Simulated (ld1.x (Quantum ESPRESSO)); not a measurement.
Cutoff test, iridium (Ir), ultrasoft

* Element: Ir (Z = 77)
* Generator: ld1.x (Quantum ESPRESSO) 7.5
* Type: ultrasoft
* Functional: PBE
* Relativity: scalar-relativistic
* Frozen core: [Xe] 4f14
* Valence charge: 9
* Reference configuration: 5d7 6s2 6p0
* Partial waves: 6s (bound): rcut 1.65, rcutus 2.30 bohr; 6s channel at 0.1 Ry: rcut 1.65, rcutus 2.30 bohr; 6p (bound, empty): rcut 3.05, rcutus 3.56 bohr; 6p channel at 0.95 Ry: rcut 3.05, rcutus 3.56 bohr; 5d (bound): rcut 1.45, rcutus 2.00 bohr; 5d channel at 3.05 Ry: rcut 1.45, rcutus 2.00 bohr
* Local potential: all-electron potential smoothed inside 3.45 bohr (lloc = -1)
* Core correction: none
* Augmentation charge: built from norm-conserving waves at rcut, not smoothed further

The pseudo-atom Hamiltonian at the reference potential is diagonalised in spherical Bessel functions j_l(qr) that vanish at 20 bohr, with q² up to the cutoff. All-electron valence levels (Ry): 6s -0.4653, 6p -0.0894, 5d -0.5253.

Problem. How do the lowest levels (Ry) of each channel move with the cutoff, and are there ghosts?

Solution.

| cutoff (Ry) | s #1 | p #1 | p #2 | d #1 | f #1 | f #2 | Σ f·Δε (mRy) |
| --- | --- | --- | --- | --- | --- | --- | --- |
| 8 | -0.4651 | -0.0895 | 0.0528 | -0.2075 | 0.1137 | 0.2384 | 2248.1 |
| 10 | -0.4652 | -0.0895 | 0.0528 | -0.3205 | 0.1137 | 0.2384 | 1457.5 |
| 15 | -0.4653 | -0.0895 | 0.0528 | -0.4569 | 0.1137 | 0.2384 | 502.2 |
| 18 | -0.4654 | -0.0895 | 0.0528 | -0.5008 | 0.1137 | 0.2384 | 194.8 |
| 25 | -0.4654 | -0.0895 | 0.0528 | -0.5232 | 0.1137 | 0.2384 | 37.4 |
| 30 | -0.4654 | -0.0895 | 0.0528 | -0.5278 | 0.1137 | 0.2384 | 5.5 |
| 40 | -0.4654 | -0.0895 | 0.0528 | -0.5285 | 0.1137 | 0.2384 | 0.7 |
| 45 | -0.4654 | -0.0895 | 0.0528 | -0.5285 | 0.1137 | 0.2384 | 0.4 |
| 400 | -0.4654 | -0.0895 | 0.0528 | -0.5286 | 0.1137 | 0.2384 | 0.0 |

Result: no extra level below or beside the all-electron valence levels (s, p, d, f tested); 10 mRy is reached at 30 Ry and 1 mRy at 35 Ry.

Timing: the calculation behind this needed 3 s on one thread (processor not recorded).
